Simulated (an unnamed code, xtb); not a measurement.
# Relaxing a trial structure of C2H3ClF2Si

The starting geometry of this gas-phase singlet has its atoms placed at random.

```tsv
atom	x (Å)	y (Å)	z (Å)
C	1.0735	1.3024	1.3658
C	-2.1067	-0.1958	1.2252
Cl	-0.9572	1.6766	1.5571
F	0.9686	-0.2044	-1.2000
F	-0.4942	1.6544	-0.5084
Si	1.6571	0.2672	0.1396
H	-0.5416	0.3160	2.2973
H	-1.4855	1.5228	-0.7380
H	1.9409	-0.8305	0.7303
```

One run relaxed it with r2SCAN-D4/def2-SVP. What is a likely outcome?

It falls apart into C2H2ClFSi + FH. Distances that change by over a tenth: Si6–H9 (1.28 → 1.47 Å). Contacts that open: Cl3–H7 (1.60 → 3.36 Å). Contacts that close: C1–C2 (3.52 → 1.35 Å), C1–Cl3 (2.07 → 1.71 Å), C2–Si6 (3.94 → 1.81 Å), C2–H7 (1.96 → 1.09 Å).

The energy falls by 16.35 eV over 39 steps:

```tsv
step	E − E(last) (eV)
1	16.354
5	8.547
9	5.571
14	3.454
18	0.464
22	0.257
26	0.155
31	0.076
35	0.006
39	0.000
```

Final geometry (Å):

```tsv
atom	x (Å)	y (Å)	z (Å)
C	-0.2983	1.0650	1.7108
C	-0.1770	-0.2480	2.0141
Cl	-0.9223	2.4372	2.5263
F	-0.4518	-0.3319	-0.9444
F	0.2879	1.9725	-1.6758
Si	0.4374	0.1490	0.3592
H	-0.4339	-0.8715	2.8767
H	-0.2283	1.2315	-1.9121
H	1.8411	0.1047	-0.0857
```

From the same start GFN2-xTB ends elsewhere, in pieces: C2H2ClFSi + FH.

From so rough a start the end depends on the optimiser's path, so another program may land elsewhere. No frequencies were run, so the end isn't proven a minimum. Run with the unnamed code, 52 s on 2 threads of Intel(R) Xeon(R) 6975P-C (Granite Rapids), on a shared host.
